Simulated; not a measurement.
The strontium ion Sr2+, configuration [Ar] 3d10 4s2 4p5.75 5p0.25 (fractional occupations, a model configuration).

All-electron calculation, scalar-relativistic Kohn-Sham, B86b exchange with PBE correlation, spin-polarised, spherical densities, point nucleus; open shells are filled with parallel spins first (spin-orbit coupling, left out, can overturn this in heavy ions). Program: a radial shooting solver on a logarithmic mesh with Libxc functionals.

Energy parts (hartree):
part                       energy
total                 -3179.11834
kinetic                3260.20483
electron-nucleus      -7634.78322
Hartree                1300.48245
exchange-correlation   -105.02240

Orbitals (lengths in bohr, moments of r in powers of bohr; r(90%) holds 90 % of the orbital's charge):
orbital  occ.  eigenvalue (hartree)       <r^4>  r(90%)      <r>     <r^2>
1s up       1             -586.3847  0.00001102  0.0701  0.03916  0.002067
1s down     1             -586.3836  0.00001102  0.0701  0.03916  0.002067
2s up       1             -79.91726    0.002121   0.267   0.1725   0.03506
2s down     1             -79.91664    0.002121   0.267   0.1725   0.03506
2p up       3             -71.07596    0.001528   0.245   0.1504   0.02765
2p down     3             -71.07490    0.001528   0.245   0.1504   0.02765
3s up       1             -12.86546      0.1211   0.730   0.4919    0.2778
3s down     1             -12.86413      0.1211   0.730   0.4919    0.2778
3p up       3             -10.01183      0.1398   0.757   0.4984    0.2900
3p down     3             -10.01034      0.1397   0.757   0.4983    0.2899
3d up       5              -5.30135      0.1867   0.807   0.4981    0.3024
3d down     5              -5.29967      0.1864   0.807   0.4980    0.3023
4s up       1              -2.08111       6.468    1.97    1.346     2.055
4s down     1              -2.07095       6.461    1.97    1.346     2.054
4p up       3              -1.40667       11.74    2.29    1.536     2.706
4p down  2.75              -1.39624       11.69    2.29    1.535     2.703
5p up    0.25              -0.39988       581.8    6.09    4.215     19.95

The highest occupied level is 5p up at -10.881 eV. Summed over all electrons, <r^2> = 30.21 bohr^2, which gives a Langevin (diamagnetic) susceptibility term of -23.9 x 10^-6 cm^3/mol.

Timing: the calculation behind this took 0.18 s (wall time) on one thread (processor not recorded).
